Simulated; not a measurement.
The numbers below are computed, except where a source is named.
All-electron atom: neutral titanium in [Ar] 3d2 4s2.

Code: a radial shooting solver on a logarithmic mesh with Libxc functionals. Model: non-relativistic Kohn-Sham, r2SCAN, spin-polarised, spherical densities, point nucleus; open shells are filled with parallel spins first; meta-GGA in the generalised Kohn-Sham scheme.

Energy parts (eV):
total: -23109.986
kinetic: 23089.069
electron-nucleus: -54730.036
Hartree: 9670.656
exchange-correlation: -1139.674

Orbitals (lengths in bohr, moments of r in powers of bohr; r(90%) holds 90 % of the orbital's charge):
| orbital | occ. | eigenvalue (eV) | <r^2> | <1/r> | <r^4> | r(90%) |
|---|---|---|---|---|---|---|
| 1s up | 1 | -4856.361 | 0.006612 | 21.52 | 0.0001122 | 0.125 |
| 1s down | 1 | -4856.380 | 0.006612 | 21.52 | 0.0001122 | 0.125 |
| 2s up | 1 | -538.5036 | 0.1263 | 4.508 | 0.02811 | 0.507 |
| 2s down | 1 | -537.7832 | 0.1260 | 4.513 | 0.02796 | 0.506 |
| 2p up | 3 | -448.5117 | 0.1042 | 4.430 | 0.02240 | 0.477 |
| 2p down | 3 | -447.9625 | 0.1039 | 4.434 | 0.02224 | 0.477 |
| 3s up | 1 | -65.0111 | 1.186 | 1.379 | 2.279 | 1.52 |
| 3s down | 1 | -62.7378 | 1.187 | 1.378 | 2.281 | 1.52 |
| 3p up | 3 | -40.9465 | 1.396 | 1.255 | 3.427 | 1.68 |
| 3p down | 3 | -38.6535 | 1.398 | 1.254 | 3.457 | 1.68 |
| 3d up | 2 | -5.0682 | 3.284 | 0.8810 | 30.91 | 2.77 |
| 3d down | 0 | -2.9635 | 4.327 | 0.8346 | 63.82 | 3.25 |
| 4s up | 1 | -4.8082 | 13.71 | 0.3731 | 305.1 | 5.18 |
| 4s down | 1 | -4.2108 | 16.04 | 0.3409 | 424.2 | 5.62 |

The highest occupied level is 4s down at -4.211 eV. Summed over all electrons, <r^2> = 47.96 bohr^2, which gives a Langevin (diamagnetic) susceptibility term of -38 x 10^-6 cm^3/mol. The spin density at the nucleus is 0.2749 e/bohr^3 (1s 0.0267, 2s -0.5664, 3s 0.1382, 4s 0.6764), a Fermi contact field of 14.4 T. The density falls to 0.001 e/bohr^3 at r = 4.89 bohr. For comparison, the ionisation energy in NIST's Atomic Spectra Database is 6.828 eV (measured). In exact Kohn-Sham theory the highest level is minus the ionisation energy, but local and semilocal functionals leave it too shallow, through self-interaction and a potential that decays too fast; potentials with the right tail come closer. Spin moment in Bohr magnetons: 2. The electron density at the nucleus is 7136 e/bohr^3.

Timing: the calculation behind this took 3.6 s (wall time) on one thread (processor not recorded).
